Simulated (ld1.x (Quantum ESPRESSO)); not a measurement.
**PBEsol PAW dataset for Zn, scalar-relativistic all-electron reference.**

| Property | Result |
| --- | --- |
| Element | Zn |
| Generator | ld1.x (Quantum ESPRESSO) 7.5 |
| Type | PAW |
| Functional | PBEsol |
| Relativity | scalar-relativistic |
| Frozen core | [Ar] |
| Valence charge | 12 |
| Reference configuration | 3d10 4s2 4p0 |
| Partial waves | 4s (bound): rcut 0.70, rcutus 0.75 bohr; 4s channel at 0.05 Ry: rcut 0.70, rcutus 0.75 bohr; 4p (bound, empty): rcut 3.20, rcutus 3.40 bohr; 4p channel at 0.45 Ry: rcut 3.20, rcutus 3.40 bohr; 3d (bound): rcut 1.25, rcutus 1.55 bohr; 3d channel at 2.15 Ry: rcut 1.25, rcutus 1.55 bohr |
| Local potential | all-electron potential smoothed inside 1.25 bohr (lloc = -1) |
| Core correction | Bessel-smoothed model core inside 0.55 bohr |
| Augmentation charge | BESSEL, radius 0.65 bohr |

Is a potential produced?

No. ld1.x (Quantum ESPRESSO) 7.5 stopped with "run_pseudo: Errors in PS-KS equation": the pseudo-atom solver did not find the valence states with the expected number of nodes, which is the usual sign of a ghost state. The 4s radius of 0.75 bohr lies inside the outermost node of the all-electron wave at 0.85 bohr. Before that it printed "Warning: n=1, l=0 expected 0 nodes, found 1".

Cost: the run behind this lasted 0.88 s of wall time on one thread (processor not recorded).
